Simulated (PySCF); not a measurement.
**Computed data sheet: `C#C[Si@@H](O[SiH3])[Si@@H](C)P`**

Species: C3H11OPSi3.
Structure used (GFN2-xTB), in Å, numbered top down from 1:
```
atom  x, y, z in Å
C1     0.2991    3.1228   -1.4491
C2     0.4463    1.9297   -1.4047
Si3    0.5691    0.0812   -1.2813
O4     1.8624   -0.3097   -0.3751
Si5    2.9090   -0.3498    0.8575
Si6   -1.3085   -0.8148   -0.2431
C7    -0.9889   -1.3485    1.5620
P8    -2.9989    0.6807   -0.1234
H9     0.1880    4.1686   -1.4965
H10    0.9426   -0.4139   -2.6126
H11    2.5459    0.7007    1.8059
H12    2.7681   -1.6815    1.4467
H13    4.2292   -0.1357    0.2730
H14   -1.7769   -2.0234   -0.9669
H15   -0.7808   -0.4814    2.1844
H16   -1.8425   -1.8653    1.9937
H17   -0.1310   -2.0114    1.6237
H18   -2.9473    1.0142   -1.4653
H19   -3.9948   -0.2534   -0.3362
```

Among its groups: alkyne, Si–H bond, siloxane link and C–Si bond.

GFN2-xTB geometry:

- Point group of the GFN2-xTB geometry: C1
- Rotational constants A, B, C of the GFN2-xTB geometry: 1.218, 0.639, 0.481 GHz

From PBE0/pcSseg-1 ground state and GIAO shieldings, non-relativistic (PySCF):

- Dipole moment: 0.36 D
- HOMO energy: -7.30 eV
- LUMO energy: -0.95 eV
- HOMO–LUMO gap: 6.35 eV
- Lowest Hirshfeld atomic charge: -0.30 e on O4
- Highest Hirshfeld atomic charge: +0.39 e on Si5
- 13C chemical shifts (computed TMS as zero) by class: 106.1 (C1), 89.5 (C2), -4.0 (C7) ppm
- 1H chemical shifts (computed TMS as zero) by class: 5.58 (H10), 5.13 (H11/H12/H13), 4.66 (H14), 2.25 (H9), 1.10 (H18/H19), 0.48 (H15/H16/H17) ppm
- Isotropic shieldings of nuclei other than C and H, by class: 326 (O4), 387 (Si3), 392 (Si5), 410 (Si6), 621 (P8) ppm
- Mayer bond orders between heavy atoms: C1–C2 2.55, C2–Si3 0.88, Si3–O4 0.94, O4–Si5 0.92, Si3–Si6 0.85, Si6–C7 0.95, Si6–P8 1.01

Monoisotopic mass from the formula: 177.9855 u.

With B = h/(8π²I), that is 505.379 GHz u Å² over I, the principal moments of inertia are 414.8, 790.4 and 1051.1 u Å² (most abundant isotopes). A dipole of 0.36 D is allowed in C1, and pure rotational transitions are dipole-allowed. The dipole matches unit charges of opposite sign 0.08 Å apart (1 e·Å = 4.8032 D). The rotational constants make it an asymmetric top with κ = (2B − A − C)/(A − C) = -0.57, nearer the prolate limit (−1).

Isolated species at its GFN2-xTB geometry (one conformer only). NMR classes are plain means over equivalent atoms (diastereotopic ones count apart unless rotation or inversion swaps them), as if these changed places fast; in this geometry the members of some classes differ.

The PBE0/pcSseg-1 NMR shielding run behind this (19 atoms in its input) took 48 s (wall time) on one thread of Arm Neoverse V2, with a peak memory of 0.93 GiB. The host was shared with other jobs.
